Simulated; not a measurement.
`C=N[SiH2]N1BC1` + HCl → `C=N[SiH2]Cl` + `B1CN1`  (ligand exchange at the Si–N bond)

Computed with an electronic-structure code on PBE0-D4/def2-TZVP structures; ΔE is electronic, products minus reactants. CBS: MP2 limit from def2 TZ/QZ plus the TZ coupled-cluster correction, frozen cores. This one scheme is used for every species. Functionals use def2-TZVPP. B3LYP here is the variant with VWN-RPA as its local correlation; programs differ in this. Each species was taken in one conformer, which may not be the lowest.

Is it downhill or uphill in electronic energy at CCSD(T)/CBS, and by how much? (Estimate.)

The calculation gave: Downhill: ΔE = -6.4 kcal/mol.

What do these levels give: PBE-D4, PBE0-D4, B3LYP-D4, PBE, HF/def2-TZVPP, SCS-MP2/def2-TZVPP, CCSD(T)/def2-TZVPP, HF/def2-QZVPP, MP2/def2-QZVPP, HF/CBS(def2), MP2/CBS(def2), CCSD/CBS(def2)? (Estimate.)

The calculation gave: PBE-D4 -8.3, PBE0-D4 -8.1, B3LYP-D4 -6.6, PBE -9.3, HF/def2-TZVPP -6.8, SCS-MP2/def2-TZVPP -5.6, CCSD(T)/def2-TZVPP -5.4, HF/def2-QZVPP -6.7, MP2/def2-QZVPP -6.3, HF/CBS(def2) -6.6, MP2/CBS(def2) -6.8, CCSD/CBS(def2) -6.6 kcal/mol.

Largest T1 diagnostic among the species: 0.014.

In def2-TZVPP, CCSD(T) changes the Hartree–Fock value by +1.4 kcal/mol (the triples alone add +0.1 kcal/mol) and MP2 changes it by +1.0 kcal/mol. The D4 term adds +1.5 kcal/mol with B3LYP and +0.9 kcal/mol with PBE0; it sums over pairs of atoms, weighted by their polarisabilities, and B3LYP, whose exchange is more repulsive, gets the larger term.

Wall-clock times of runs on species here (2 to 13 atoms): PBE-D4/def2-TZVPP single point (4 runs), 0.25 to 3 s each on 2 to 4 threads; CCSD(T)/def2-QZVPP single point (2 runs), 0.95 s to 8.6 min each on 2 threads. They ran on various Arm Neoverse and Intel Xeon processors (where recorded). Some hosts were shared, and the program was a development build.
